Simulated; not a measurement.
A set of 12 reactions (hydrogenolysis), with CCSD(T)/CBS values in kJ/mol:

| reaction | ΔE |
| --- | --- |
| `C=N[SiH2]Br` + H₂ → `[SiH3]Br` + `C=N` | 21.1 |
| `[AlH2][O]CS[SiH3]` + H₂ → `C[O][AlH2]` + `[SiH3]S` | -36.0 |
| `CC(Cl)=C(O)O` + H₂ → `OC(O)=CCl` + CH₄ | -71.7 |
| `F[SiH2]P` + H₂ → `[SiH3]P` + H–F | 105.7 |
| `Cl[SiH]1[SiH2][GeH2]1` + H₂ → `[SiH2]1[SiH2][GeH2]1` + HCl | 63.9 |
| `CCCCOC` + H₂ → `CCCC` + CH₃OH | -86.9 |
| `O[SiH]1C=C1[SiH3]` + H₂ → `O[SiH]1C=C1` + SiH₄ | -2.6 |
| `CB[TeH]` + H₂ → H₂Te + `BC` | 65.0 |
| `OC[SiH](O)F` + H₂ → `OC[SiH2]F` + H₂O | 97.6 |
| `FC[NH][ZnH]` + H₂ → `C[NH][ZnH]` + H–F | -56.7 |
| `C[CH]([AlH2])[SiH2]F` + H₂ → `CC[SiH2]F` + `[AlH3]` | 3.0 |
| `NB(O)C1C=C1` + H₂ → `NBC1C=C1` + H₂O | 83.3 |

Calculated with an electronic-structure code (gas phase, PBE0-D4/def2-TZVP geometries, no zero-point term in ΔE). CBS: MP2 limit from def2 TZ/QZ plus the TZ coupled-cluster correction, frozen cores. This one scheme is used for every species. DFT in def2-TZVPP. B3LYP here is the variant with VWN-RPA as its local correlation; programs differ in this. def2 core potentials past Kr. For Br, Ge, Te outer-core shells are correlated without core-valence functions, which leaves a few kJ/mol of doubt a bond. Scalar relativity is left out up to krypton. One conformer a species, not always the lowest. Close contacts that the SMILES don't draw, and that count in the energies: S···Al 2.50 Å in `[AlH2][O]CS[SiH3]`; F···Al 2.07 Å in `C[CH]([AlH2])[SiH2]F`.

Question: Give the mean, mean absolute and largest difference (level minus CCSD(T)/CBS, kJ/mol) for: r2SCAN-D4, B3LYP-D4, ωB97X-V, ωB97M-V, r2SCAN, PBE0, HF/def2-TZVPP, SCS-MP2/def2-TZVPP, CCSD/def2-TZVPP, CCSD(T)/def2-TZVPP, HF/def2-QZVPP, SCS-MP2/def2-QZVPP, MP2/CBS(def2), CCSD/CBS(def2). (Best estimate.)

Answer: the program gave:
```
             level   mean  mean absolute  largest
         r2SCAN-D4    5.8            6.1     15.5
          B3LYP-D4    0.5            4.4     13.1
           ωB97X-V   -1.0            5.1     14.2
           ωB97M-V    0.5            4.0     11.7
            r2SCAN    4.3            5.0     15.3
              PBE0   -5.4            6.4     -8.8
     HF/def2-TZVPP  -19.9           21.1    -52.2
SCS-MP2/def2-TZVPP   -1.3            3.1     -8.7
   CCSD/def2-TZVPP   -6.9            7.1    -16.6
CCSD(T)/def2-TZVPP   -1.9            3.3     -6.5
     HF/def2-QZVPP  -19.7           21.1    -52.7
SCS-MP2/def2-QZVPP   -0.3            2.5     -6.6
     MP2/CBS(def2)    5.6            6.5     10.6
    CCSD/CBS(def2)   -4.9            4.9    -11.9
```

The largest T1 diagnostic in the set is 0.015, for `C[NH][ZnH]` (customary mark 0.02).

CCSD(T)/CBS is a level of theory with its own doubt, and the functionals carry their triple-zeta basis error, so these figures describe this set and don't rank the functionals.

Wall-clock times of runs on species here (2 to 18 atoms): PBE0-D4/def2-TZVPP single point (35 runs), 0.05 to 7 s each on 2 to 4 threads, plus one NVIDIA H100 GPU for one of the runs; wB97X-V/def2-TZVPP single point (35 runs), 0.15 to 16 s each on 2 to 4 threads, plus one NVIDIA H100 GPU for one of the runs; CCSD(T)/def2-TZVPP single point (33 runs), 0.1 s to 8.5 min each on 2 to 4 threads, plus one NVIDIA H100 GPU for 3 of the runs; PBE0-D4/def2-TZVP vibrational analysis (31 runs), 0.15 s to 3.8 min each on 2 to 4 threads, plus one NVIDIA H100 GPU for one of the runs. They ran on various AMD EPYC, Arm Neoverse and Intel Xeon processors (where recorded). Some hosts and some GPUs were shared, so the times are rough. The program was a development build.
